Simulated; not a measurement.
`C[Si](C)(C)C#Cc1sc(-c2sc(-c3sc(-c4sc(-c5sc(-c6sc(C#C[Si](C)(C)C)c7c6OCCO7)c6c5OCCO6)c5c4OCCO5)c4c3OCCO4)c3c2OCCO3)c2c1OCCO2`. The state is a triplet with charge 0. Geometry r2SCAN-D4/def2-SVP, that of the neutral singlet; atoms count from 1.

Cartesian coordinates in Å:
```
C 10.062 -7.759 -4.703
Si 9.269 -6.851 -6.147
C 9.890 -5.077 -6.208
C 9.656 -7.736 -7.761
C 7.445 -6.834 -5.922
C 6.221 -6.823 -5.782
C 4.834 -6.804 -5.608
S 4.063 -5.806 -4.386
C 2.461 -6.335 -4.842
C 1.295 -5.819 -4.185
S 1.233 -4.165 -3.619
C -0.367 -4.362 -2.936
C -1.024 -3.283 -2.260
S -0.112 -2.143 -1.290
C -1.537 -1.198 -0.902
C -1.491 -0.039 -0.071
S -2.928 0.869 0.375
C -2.005 1.999 1.355
C -2.609 3.084 2.059
S -1.687 4.205 3.043
C -3.117 5.105 3.510
C -3.028 6.231 4.395
S -1.909 6.245 5.738
C -2.411 7.846 6.252
C -1.831 8.488 7.351
C -1.319 9.046 8.323
Si -0.577 9.893 9.775
C -0.279 8.622 11.130
C -1.782 11.212 10.366
C 1.053 10.685 9.268
C -3.417 8.317 5.412
C -3.756 7.416 4.365
O -4.665 7.727 3.407
C -5.518 8.792 3.813
C -4.705 9.938 4.382
O -4.001 9.530 5.554
C -4.246 4.556 2.914
C -3.957 3.432 2.097
O -4.920 2.737 1.433
C -6.224 3.002 1.945
C -6.422 4.491 2.152
O -5.514 4.991 3.127
C -0.654 1.665 1.316
C -0.369 0.531 0.522
O 0.891 0.045 0.361
C 1.794 0.560 1.338
C 1.617 2.058 1.492
O 0.309 2.363 1.974
C -2.654 -1.781 -1.495
C -2.372 -2.940 -2.263
O -3.329 -3.595 -2.971
C -4.515 -2.821 -3.114
C -4.909 -2.188 -1.795
O -3.908 -1.268 -1.369
C -0.825 -5.652 -3.174
C 0.107 -6.471 -3.875
O -0.124 -7.784 -4.127
C -1.193 -8.311 -3.348
C -2.370 -7.355 -3.336
O -2.008 -6.130 -2.712
C 2.536 -7.254 -5.884
C 3.868 -7.528 -6.302
O 4.159 -8.388 -7.306
C 3.042 -9.198 -7.667
C 1.785 -8.357 -7.766
O 1.454 -7.797 -6.500
H 9.827 -7.264 -3.747
H 9.700 -8.798 -4.640
H 11.160 -7.786 -4.811
H 10.984 -5.049 -6.339
H 9.646 -4.540 -5.277
H 9.431 -4.524 -7.044
H 9.278 -8.771 -7.746
H 9.192 -7.221 -8.617
H 10.745 -7.774 -7.934
H 0.404 7.829 10.786
H -1.222 8.143 11.439
H 0.171 9.096 12.019
H -1.374 11.754 11.236
H -2.744 10.764 10.662
H -1.984 11.946 9.570
H 1.520 11.203 10.123
H 1.764 9.927 8.900
H 0.902 11.422 8.463
H -6.071 9.113 2.918
H -6.239 8.426 4.569
H -3.984 10.299 3.624
H -5.355 10.773 4.682
H -6.362 2.467 2.904
H -6.937 2.607 1.208
H -6.274 5.027 1.195
H -7.434 4.702 2.527
H 2.808 0.318 0.988
H 1.617 0.058 2.308
H 1.780 2.559 0.519
H 2.325 2.465 2.228
H -5.297 -3.508 -3.469
H -4.360 -2.032 -3.875
H -5.046 -2.972 -1.026
H -5.842 -1.614 -1.894
H -0.848 -8.491 -2.312
H -1.469 -9.272 -3.805
H -2.711 -7.163 -4.371
H -3.206 -7.770 -2.754
H 3.289 -9.658 -8.634
H 2.902 -9.996 -6.913
H 0.926 -8.971 -8.072
H 1.932 -7.549 -8.508
```

Single mean-field runs in def2-SVP are fitted with def2-universal-jkfit. At PBE0-D4/def2-SVP a singlet of charge 0 lies 1.66 eV below the triplet at the same geometry.

Problem. Estimate the Mulliken populations of the heavy atoms from the PBE0/def2-SVP orbitals of the program.

Solution. 
```csv
atom,charge (e),spin (α − β)
C1,-0.31,0.00
Si2,0.52,0.00
C3,-0.32,0.00
C4,-0.32,0.00
C5,-0.42,0.05
C6,0.18,-0.03
C7,-0.25,0.07
S8,0.18,0.01
C9,-0.17,-0.05
C10,-0.18,0.14
S11,0.16,0.02
C12,-0.18,-0.09
C13,-0.17,0.31
S14,0.16,0.03
C15,-0.13,0.02
C16,-0.12,0.26
S17,0.17,0.04
C18,-0.12,0.30
C19,-0.14,-0.03
S20,0.17,0.03
C21,-0.18,0.29
C22,-0.18,-0.09
S23,0.18,0.02
C24,-0.25,0.12
C25,0.18,-0.06
C26,-0.43,0.09
Si27,0.52,0.00
C28,-0.32,0.00
C29,-0.32,0.00
C30,-0.31,0.00
C31,0.22,-0.06
C32,0.18,0.10
O33,-0.33,0.01
C34,0.13,0.00
C35,0.14,0.00
O36,-0.33,0.00
C37,0.23,-0.10
C38,0.11,0.20
O39,-0.35,0.03
C40,0.14,0.00
C41,0.13,0.00
O42,-0.33,-0.01
C43,0.14,0.02
C44,0.14,0.07
O45,-0.35,0.02
C46,0.13,0.00
C47,0.13,0.00
O48,-0.35,0.01
C49,0.11,0.19
C50,0.22,-0.09
O51,-0.33,0.00
C52,0.13,0.00
C53,0.14,0.00
O54,-0.35,0.03
C55,0.18,0.12
C56,0.19,-0.06
O57,-0.33,0.00
C58,0.13,0.00
C59,0.14,0.00
O60,-0.33,0.02
C61,0.18,0.06
C62,0.22,-0.03
O63,-0.33,0.00
C64,0.13,0.00
C65,0.13,0.00
O66,-0.33,0.01
```
Mulliken values depend strongly on the basis.

Problem. Where does the spin sit?

Solution. Summed by element: C 1.73, Si 0.00, S 0.15, O 0.11, H 0.02, of 2 unpaired in all. Largest on single atoms: C13 0.31, C18 0.30, C21 0.29.

Problem. And the Mayer bond orders between heavy atoms (over 0.3, the first 40 of 77)?

Solution. C1–Si2 1.02 (1.88 Å); Si2–C3 1.02 (1.88 Å); Si2–C4 1.02 (1.88 Å); Si2–C5 0.86 (1.84 Å); C5–C6 2.69 (1.23 Å); C6–C7 1.06 (1.40 Å); C7–S8 1.07 (1.76 Å); C7–C62 1.45 (1.39 Å); S8–C9 1.11 (1.75 Å); C9–C10 1.12 (1.43 Å); C9–C61 1.47 (1.39 Å); C10–S11 1.09 (1.75 Å); C10–C56 1.47 (1.39 Å); S11–C12 1.09 (1.75 Å); C12–C13 1.17 (1.43 Å); C12–C55 1.45 (1.39 Å); C13–S14 1.06 (1.75 Å); C13–C50 1.38 (1.39 Å); S14–C15 1.05 (1.75 Å); C15–C16 1.43 (1.43 Å); C15–C49 1.28 (1.39 Å); C16–S17 1.02 (1.76 Å); C16–C44 1.24 (1.39 Å); S17–C18 1.03 (1.76 Å); C18–C19 1.40 (1.43 Å); C18–C43 1.25 (1.39 Å); C19–S20 1.06 (1.75 Å); C19–C38 1.30 (1.39 Å); S20–C21 1.07 (1.75 Å); C21–C22 1.15 (1.43 Å); C21–C37 1.41 (1.39 Å); C22–S23 1.10 (1.75 Å); C22–C32 1.45 (1.39 Å); S23–C24 1.07 (1.76 Å); C24–C25 1.06 (1.40 Å); C24–C31 1.44 (1.39 Å); C25–C26 2.69 (1.23 Å); C26–Si27 0.86 (1.84 Å); Si27–C28 1.02 (1.88 Å); Si27–C29 1.02 (1.88 Å).
